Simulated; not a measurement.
`OC[BH][AlH2]` + H₂ → `[BH2][AlH2]` + CH₃OH  (hydrogenolysis of a B–C bond)

Calculated with an electronic-structure code (gas phase, PBE0-D4/def2-TZVP geometries, no zero-point term in ΔE). CBS: MP2 limit from def2 TZ/QZ plus the TZ coupled-cluster correction, frozen cores. This one scheme is used for every species. Functionals use def2-TZVPP. B3LYP here is the variant with VWN-RPA as its local correlation; programs differ in this. HSE06 is defined as in plane-wave codes. One conformer a species, not always the lowest.

```
             level  ΔE (kcal/mol)  difference from CCSD(T)/CBS
            PBE-D4           -1.3                          3.0
           BLYP-D4           -2.5                          1.8
          HSE06-D4           -3.1                          1.2
          BHLYP-D4           -5.8                         -1.5
      CAM-B3LYP-D4           -4.5                         -0.2
           ωB97M-V           -3.6                          0.7
            B2PLYP           -5.2                         -0.9
             B3LYP           -5.6                         -1.3
           r2SCANh           -3.2                          1.1
             HSE06           -4.0                          0.3
      MP2/def2-SVP           -5.3                         -1.0
    MP2/def2-TZVPP           -3.9                          0.4
SCS-MP2/def2-TZVPP           -5.7                         -1.4
CCSD(T)/def2-TZVPP           -4.9                         -0.6
     HF/def2-QZVPP          -11.2                         -6.9
      HF/CBS(def2)          -11.2                         -6.9
       CCSD(T)/CBS           -4.3                            0
```

Largest T1 diagnostic among the species: 0.011.

From PBE to PBE0 (25 % exact exchange), in def2-TZVPP and without D4, ΔE moves by −1.7 kcal/mol. At CCSD(T), def2-SVP lies −2.0 kcal/mol from the extrapolated value and def2-TZVPP −0.7 kcal/mol.

CCSD(T)/CBS has its own doubt, a few kJ/mol and more with outer-core shells, so smaller differences from it don't rank the levels.

Wall-clock times of runs on species here (2 to 10 atoms): CCSD(T)/def2-SVP single point (4 runs), 0.1 to 3.4 s each; BHLYP-D4/def2-TZVPP single point (4 runs), 0.1 to 3.5 s each; CAM-B3LYP-D4/def2-TZVPP single point (4 runs), 0.1 to 3.8 s each; wB97M-V/def2-TZVPP single point (4 runs), 0.15 to 14 s each; PBE0-D4/def2-TZVP relaxation (4 runs), 0.15 s to 1.7 min each; CCSD(T)/def2-QZVPP single point (3 runs), 0.15 s to 3.7 min each. They ran on 2 threads of Arm Neoverse V2 or Intel Xeon Platinum 8488C (where recorded). Some hosts were shared with other jobs. The program was a development build.
